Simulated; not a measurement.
Ar9+, 9 electrons, occupied as [He] 2s2 2p5. Method: Dirac Kohn-Sham, PBEsol, spin-unpolarised, spherical densities, point nucleus; open shells are shared between the two j in proportion to 2j + 1; computed with a radial shooting solver on a logarithmic mesh with Libxc functionals.

Unscreened Slater integrals over Kohn-Sham orbitals (cm^-1). Large and small components are both included. Empty in this configuration: 3s1/2.

\begin{tabular}{lr}
integral & value \\ \hline
F0(2p3/2,2p3/2) & 558550 \\
F2(2p3/2,2p3/2) & 262380 \\
F0(2p3/2,2p1/2) & 560240 \\
G2(2p3/2,2p1/2) & 262390 \\
F0(2p3/2,2s1/2) & 520830 \\
G1(2p3/2,2s1/2) & 304620 \\
F0(2p3/2,1s1/2) & 770440 \\
G1(2p3/2,1s1/2) & 121050 \\
F0(2p3/2,3s1/2) & 244800 \\
G1(2p3/2,3s1/2) & 24213 \\
F0(2p1/2,2p1/2) & 561960 \\
F0(2p1/2,2s1/2) & 522120 \\
G1(2p1/2,2s1/2) & 304310 \\
F0(2p1/2,1s1/2) & 775930 \\
G1(2p1/2,1s1/2) & 122220 \\
F0(2p1/2,3s1/2) & 245010 \\
G1(2p1/2,3s1/2) & 24234 \\
F0(2s1/2,2s1/2) & 496070 \\
F0(2s1/2,1s1/2) & 698120 \\
G0(2s1/2,1s1/2) & 62126 \\
F0(2s1/2,3s1/2) & 240860 \\
G0(2s1/2,3s1/2) & 19227 \\
F0(1s1/2,1s1/2) & 2409400 \\
F0(1s1/2,3s1/2) & 276930 \\
G0(1s1/2,3s1/2) & 11781 \\
F0(3s1/2,3s1/2) & 186630 \\
\end{tabular}

Time and hardware: the calculation behind this took 0.04 s (wall time) on one thread (processor not recorded).
